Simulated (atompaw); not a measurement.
## How hard is this Au PAW (atompaw) potential?

gold (Au), PAW, made with atompaw 4.2.0.5 (PBE, scalar-relativistic). Core [Kr] 4d10 4f14, reference 5s2 5p6 5d10 6s1 6p0. Waves: 5s (bound): rc 1.35 bohr; 6s (bound): rc 1.85 bohr; 5p (bound): rc 1.30 bohr; 6p (bound, empty): rc 1.45 bohr; 5d (bound): rc 2.50 bohr; 5d channel at 7.36 Ry: rc 2.50 bohr. Local part: troulliermartins scheme with l = 3 at -0.5 Ry, radius 2.15 bohr. Core correction: smooth core density matched at 2.45 bohr. Augmentation charge: sinc compensation charge, radius 2.15 bohr; PAW radius 2.50 bohr; waves and projectors: custom polynom2 7 10 vanderbiltortho.

The pseudo-atom Hamiltonian at the reference potential is diagonalised in spherical Bessel functions j_l(qr) that vanish at 20 bohr, with q² up to the cutoff. All-electron valence levels (Ry): 5s -7.9650, 6s -0.4235, 5p -4.3939, 6p -0.0566, 5d -0.5055.

Question: How do the lowest levels (Ry) of each channel move with the cutoff, and are there ghosts?

Answer:

| cutoff (Ry) | s #1 | s #2 | p #1 | p #2 | p #3 | d #1 | f #1 | f #2 | Σ f·Δε (mRy) |
| --- | --- | --- | --- | --- | --- | --- | --- | --- | --- |
| 8 | -7.0169 | -0.3602 | -2.3269 | -0.0090 | 0.0765 | -0.4273 | 0.1145 | 0.2429 | 15142.4 |
| 15 | -7.9004 | -0.4206 | -4.0846 | -0.0494 | 0.0597 | -0.4904 | 0.1145 | 0.2429 | 2137.9 |
| 25 | -7.9634 | -0.4235 | -4.3847 | -0.0563 | 0.0579 | -0.5013 | 0.1145 | 0.2429 | 99.4 |
| 35 | -7.9641 | -0.4235 | -4.3879 | -0.0564 | 0.0579 | -0.5044 | 0.1145 | 0.2429 | 48.1 |
| 50 | -7.9644 | -0.4235 | -4.3906 | -0.0564 | 0.0579 | -0.5051 | 0.1145 | 0.2429 | 23.8 |
| 70 | -7.9646 | -0.4235 | -4.3911 | -0.0564 | 0.0579 | -0.5053 | 0.1145 | 0.2429 | 18.2 |
| 100 | -7.9647 | -0.4235 | -4.3918 | -0.0565 | 0.0579 | -0.5054 | 0.1145 | 0.2429 | 13.3 |
| 140 | -7.9648 | -0.4235 | -4.3921 | -0.0565 | 0.0579 | -0.5054 | 0.1145 | 0.2429 | 10.7 |
| 180 | -7.9649 | -0.4235 | -4.3928 | -0.0565 | 0.0579 | -0.5055 | 0.1145 | 0.2429 | 6.4 |
| 260 | -7.9649 | -0.4235 | -4.3935 | -0.0565 | 0.0579 | -0.5055 | 0.1145 | 0.2429 | 2.0 |
| 400 | -7.9650 | -0.4235 | -4.3938 | -0.0565 | 0.0579 | -0.5055 | 0.1145 | 0.2429 | 0.0 |

Result: no extra level below or beside the all-electron valence levels (s, p, d, f tested); 10 mRy is reached at 160 Ry and 1 mRy at 300 Ry.

Cost: the atompaw run behind this took 19 s (wall time) on one thread (processor not recorded).
